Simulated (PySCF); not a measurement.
CH6BeOSi, SMILES [CH3][Be][O][SiH3]. Atoms are numbered in the order given.

```xyz
10

Be     0.0000     0.0000     1.2830
C      0.0000     0.0000     2.9557
H      0.1216    -1.0161     3.3695
H     -0.9408     0.4028     3.3695
H      0.8192     0.6133     3.3695
O      0.0000     0.0000    -0.1363
Si     0.0000     0.0000    -1.7847
H     -1.3430    -0.4050    -2.2993
H      1.0223    -0.9605    -2.2993
H      0.3207     1.3656    -2.2993
```

Coordinates come from a PBE0-D3(BJ)/def2-SVP optimisation. The values are those of a single conformer.

Level of theory: HF/def2-TZVPD run with PySCF.

Mulliken values depend strongly on the basis, most of all with diffuse functions as here. ESP charges are fitted to the potential on shells at 1.4 to 2.0 van der Waals radii. Atomic charges (e):

```
atom  meta-Löwdin    IAO  ESP fit  Mulliken
----  -----------  -----  -------  --------
Be1          1.40   1.52     0.79      0.16
C2          -0.90    ___    -0.86     -0.41
H3           0.10    ___     0.16      0.06
H4           0.10    ___     0.16      0.06
H5           0.10    ___     0.16      0.06
O6          -1.24    ___    -0.58     -0.05
Si7          0.95   1.09     0.46      0.23
H8          -0.17  -0.21    -0.10     -0.03
H9          -0.17  -0.21    -0.10     -0.03
H10         -0.17  -0.21    -0.10     -0.03
```

### Question
What belongs in the gaps? (An estimate is asked for; the answer gives what the named calculation found.)

### Answer

- C2, IAO: -1.05
- H3, IAO: 0.12
- H4, IAO: 0.12
- H5, IAO: 0.12
- O6, IAO: -1.32
